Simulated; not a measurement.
Species: Ni III. Configuration: [Ar] 3d8 (the NIST ground configuration).

Method: scalar-relativistic Kohn-Sham, PBE, spin-polarised, spherical densities, point nucleus; open shells are filled with parallel spins first; computed with a radial shooting solver on a logarithmic mesh with Libxc functionals.

Energy parts (Ry):
part                       energy
total                 -3039.18938
kinetic                3081.46673
electron-nucleus      -7257.37775
Hartree                1262.44824
exchange-correlation   -125.72660

Orbitals (lengths in bohr, moments of r in powers of bohr; <r^-3> diverges for s and p1/2):
| orbital | occ. | eigenvalue (Ry) | <r^-3> | <r^2> |
|---|---|---|---|---|
| 1s down | 1 | -605.0366 | - | 0.003935 |
| 1s up | 1 | -605.0363 | - | 0.003935 |
| 2s up | 1 | -73.61667 | - | 0.07084 |
| 2s down | 1 | -73.53517 | - | 0.07074 |
| 2p up | 3 | -63.52947 | 623.9 | 0.05695 |
| 2p down | 3 | -63.46820 | 624.8 | 0.05684 |
| 3s up | 1 | -9.68359 | - | 0.6328 |
| 3s down | 1 | -9.51629 | - | 0.6352 |
| 3p up | 3 | -6.76809 | 79.41 | 0.7142 |
| 3p down | 3 | -6.60403 | 78.79 | 0.7192 |
| 3d up | 5 | -2.15221 | 7.208 | 1.201 |
| 3d down | 3 | -2.00122 | 7.023 | 1.266 |

The highest occupied level is 3d down at -27.228 eV. The density falls to 0.001 e/bohr^3 at r = 2.97 bohr. Summed over all electrons, <r^2> = 15.86 bohr^2, which gives a Langevin (diamagnetic) susceptibility term of -12.6 x 10^-6 cm^3/mol. For comparison, the ionisation energy in NIST's Atomic Spectra Database is 35.19 eV (measured). In exact Kohn-Sham theory the highest level is minus the ionisation energy, but local and semilocal functionals leave it too shallow, through self-interaction and a potential that decays too fast; potentials with the right tail come closer. Spin moment in Bohr magnetons: 2.

Run time: the run behind this needed 0.16 s of wall time on one thread (processor not recorded).
